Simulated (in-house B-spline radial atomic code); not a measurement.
How numerical settings move a run on Bh II (Bh+), [Rn] 5f14 6d4 7s2. Computed with an all-electron radial atomic-structure program (B-spline basis): Dirac-Kohn-Sham PBE, spherical fractional occupations, Fermi nucleus of rms radius 5.97332 fm.

Command:
```bash
python run_scf.py task.json out
```
Settings of the sound reference run:
```
Z                107
electrons        106
configuration    [Rn] 5f14 6d4 7s2
hamiltonian      dirac
method           pbe,pbe
spin_polarised   False
nucleus          fermi
rms_radius       5.973322
mass_number      270
atomic_mass      270.1334
speed_of_light   137.036
knot_spacing     0.22
spline_order     8
gauss_points     12
box_radius       35.29
max_iterations   70
damping          0.5
damped_steps     3
diis_vectors     10
tolerance        1e-08
start            Thomas-Fermi
```

Cost of the run: 2.7 s on 1 thread of Arm Neoverse N1 (shared host).

It converges in 10 iterations to -41792.339500 hartree, with 6d5/2 at -12.292 eV. The other runs change the listed settings, some to values that make no sense; their results aren't properties of the atom or ion. Radii are in bohr (the nuclear one in fm), a minus after a letter asks for a j subshell, and «unchanged» means within 1e-8 hartree. The run stops when the residual is below 10 × tolerance × max(1, Z/10), or a noise floor if that is larger, and the energy moves by less than 1e-8 × √|E| hartree; so very loose and very tight tolerances often act alike.

| changed settings | outcome |
| --- | --- |
| knot_spacing = 2 | converged in 9 iterations, energy +1.18e+04 hartree from the reference, 6d5/2 level -3.6e+01 eV (the program warns: 6d5/2 reaches the box edge; 1s1/2 reaches the box edge) |
| diis_vectors = 4 | converged in 10 iterations, energy unchanged, 6d5/2 level -4.8e-05 eV |
| gauss_points = 8, max_iterations = 75, damped_steps = 1 | converged in 9 iterations, energy unchanged, 6d5/2 level +7.9e-06 eV |
| knot_spacing = 1.4 | converged in 8 iterations, energy +2.00e+03 hartree from the reference, 6d5/2 level -2.9e+01 eV (the program warns: 6d5/2 reaches the box edge; 3s1/2 reaches the box edge) |
| knot_spacing = 0.55 | converged in 10 iterations, energy +1.27e+01 hartree from the reference, 6d5/2 level -2.7e-01 eV |
| knot_spacing = 0.4 | converged in 10 iterations, energy +7.37e-02 hartree from the reference, 6d5/2 level -1.6e-03 eV |
| method = hf, spin_polarised = True | stopped with error: spin polarisation is not served with the Dirac Hamiltonian |
| first_knot = 0.0028, max_iterations = 60, start = bare nucleus | converged in 14 iterations, energy +1.74e+01 hartree from the reference, 6d5/2 level -7.5e-03 eV |
| knot_spacing = 0.75 | converged in 10 iterations, energy +2.09e+02 hartree from the reference, 6d5/2 level -3.8e+00 eV (the program warns: 4s1/2 reaches the box edge; 4p1/2 reaches the box edge) |
| diis_vectors = 2 | converged in 15 iterations, energy unchanged, 6d5/2 level +2.5e-06 eV |
| damped_steps = 30 | converged in 18 iterations, energy unchanged, 6d5/2 level +1.7e-05 eV |
| knot_spacing = 0.15 | converged in 10 iterations, energy -8.46e-06 hartree from the reference, 6d5/2 level -3.0e-06 eV |
| damped_steps = 8 | converged in 13 iterations, energy unchanged, 6d5/2 level +2.7e-06 eV |
| knot_spacing = 2, max_iterations = 75, damping = 0, damped_steps = 30, tolerance = 1e-13 | converged in 30 iterations, energy +1.18e+04 hartree from the reference, 6d5/2 level -3.6e+01 eV (the program warns: 6d5/2 reaches the box edge; 1s1/2 reaches the box edge) |
| gauss_points = 8, first_knot = 9.35e-05, max_iterations = 75, damping = 0.8, diis_vectors = 2 | converged in 16 iterations, energy -1.63e-04 hartree from the reference, 6d5/2 level +1.5e-05 eV |
| electrons = 107, configuration = [Rn] 5f14 6d4 7s2 8s-1, max_iterations = 75 | stopped with error: j subshells need the Dirac Hamiltonian and l > 0 |

Question: What happens with knot_spacing = 1?

Answer: Converged in 9 iterations, energy +1.75e+03 hartree from the reference, 6d5/2 level -2.2e+01 eV (the program warns: 6d5/2 reaches the box edge; 3s1/2 reaches the box edge).

Question: What happens with knot_spacing = 0.15, max_iterations = 100, start = bare nucleus?

Answer: Converged in 13 iterations, energy -8.46e-06 hartree from the reference, 6d5/2 level -9.7e-05 eV.

Question: What happens with diis_vectors = 20?

Answer: Converged in 10 iterations, energy unchanged.

Question: What happens with knot_spacing = 0.3?

Answer: Converged in 10 iterations, energy +4.98e-04 hartree from the reference, 6d5/2 level -6.7e-05 eV.
